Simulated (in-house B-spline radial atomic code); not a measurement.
Ionising Po⁶⁺ with different functionals

Computed with a B-spline radial code for spherical atoms: scalar-relativistic (spin-free X2C) Hamiltonian, Fermi nucleus of rms radius 5.5628 fm, spin-polarised at highest spin, spherical fractional occupations for the functionals, and exact exchange of hybrids averaged over the configuration. The ionisation energy is the difference of two self-consistent energies, [Xe] 4f14 5d10 → [Xe] 4f14 5d9, without Breit or QED terms; ε is the level of the shell that loses the electron (its least bound occupied spin orbital). There is no spin-orbit coupling in this Hamiltonian.

```
   method                    rung  ΔSCF (eV)  -ε(5d) (eV)
     PBE0           global hybrid     110.28       103.79
    B3LYP           global hybrid     110.22       103.21
    TPSSh           global hybrid     110.23       102.21
BHandHLYP           global hybrid          ?            ?
  r2SCAN0           global hybrid     110.66       104.24
    B97-1           global hybrid     110.23       103.30
    HSE06  range-separated hybrid     110.24       103.33
    wB97X  range-separated hybrid     110.00       106.13
CAM-B3LYP  range-separated hybrid     110.15       105.14
  LC-wPBE  range-separated hybrid          ?            ?
```

Problem. What does BHandHLYP give?

Solution. ΔSCF 110.18 eV, and -ε(5d) = 106.25 eV.

Problem. What does LC-wPBE give?

Solution. ΔSCF 110.05 eV, and -ε(5d) = 106.34 eV.

Problem. Among the functionals, which spreads more, the ΔSCF values or the orbital energies?

Solution. The orbital energies: ΔSCF values span about 0.67 eV and the orbital energies 4.13 eV; here energy differences depend much less on the functional than eigenvalues do.

Problem. How do they compare with the NIST value?

Solution. NIST lists 108 eV ± 2 (tabulated theory, ground level to ground level). Errors run from +2.00 to +2.66 eV; all lie within about twice that uncertainty, so the table can't rank the methods.

Timing: 10 timed runs behind this took 0.87 to 4.3 s of wall time each (median 1.2 s), on one thread (processor not recorded).
